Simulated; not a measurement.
Method: frozen-core CCSD(T)/cc-pVTZ // PBE0-D4/def2-SVP.

Input:
```yaml
crystal:
  periodic: [false, false, false]
  atoms:
    - { symbol: C, position_ang: [-0.998167, 0.08015, -0.047308] }
    - { symbol: C, position_ang: [0.255244, -0.216686, -0.794455] }
    - { symbol: N, position_ang: [1.306961, -0.130335, -0.02899] }
    - { symbol: H, position_ang: [-1.679498, -0.781782, -0.139737] }
    - { symbol: H, position_ang: [-0.879814, 0.329825, 1.032898] }
    - { symbol: H, position_ang: [-1.522412, 0.910761, -0.548262] }
    - { symbol: H, position_ang: [2.236172, -0.305725, -0.40098] }
    - { symbol: H, position_ang: [1.281514, 0.11379, 0.974575] }
basis:
  gaussian: { orbitals: cc-pVTZ }
correlation:
  method: ccsd_t
```

Output:

```
WARN dft: RAYON_NUM_THREADS=6 ignored (pool sized by the plan → 6); use --threads N
Functional definition: HF
905 factors; integrals over basis functions are off by at most 1.3e-3 eV
mean field evaluation 1: about -3618.7152 eV, gradient 3.0e1 eV
mean field evaluation 2: about -3618.7176 eV, gradient 3.0e1 eV
mean field evaluation 4: about -3621.1241 eV, gradient 3.1e0 eV
mean field evaluation 8: about -3621.1696 eV, gradient 7.2e-2 eV
mean field evaluation 16: about -3621.1663 eV, gradient 6.3e-1 eV
mean field -3621.16964955 eV, -133.0755301041 hartree, gradient 1.9e-6 eV, S^2 0.000000; 0 other end points of the search recorded, 0 dependent functions left out
3 core orbitals not correlated
reference -3621.16964955 eV, -133.0755301041 hartree; 9, 9 occupied and 148, 148 virtual orbitals, 905 factors
second order -14.56617543 eV of doubles, -0.00000000 eV of singles
cycle   1  -14.95433801 eV  change   -3.9e-1 eV  update   8.4e-2
cycle   2  -15.33521887 eV  change   -3.8e-1 eV  update   2.6e-2
cycle   3  -15.41911873 eV  change   -8.4e-2 eV  update   1.5e-2
cycle   4  -15.40853562 eV  change    1.1e-2 eV  update   4.9e-3
cycle   5  -15.40871729 eV  change   -1.8e-4 eV  update   2.2e-3
cycle   6  -15.40869733 eV  change    2.0e-5 eV  update   7.0e-4
cycle   7  -15.40843217 eV  change    2.7e-4 eV  update   2.7e-4
cycle   8  -15.40848690 eV  change   -5.5e-5 eV  update   9.8e-5
cycle   9  -15.40851017 eV  change   -2.3e-5 eV  update   3.5e-5
cycle  10  -15.40849184 eV  change    1.8e-5 eV  update   1.1e-5
perturbative correction -0.63924899 eV, -0.0234919670 hartree
Total energy: -3637.21739038 eV, -133.6652737018 hartree
```

Cost: very roughly 50 core-seconds.
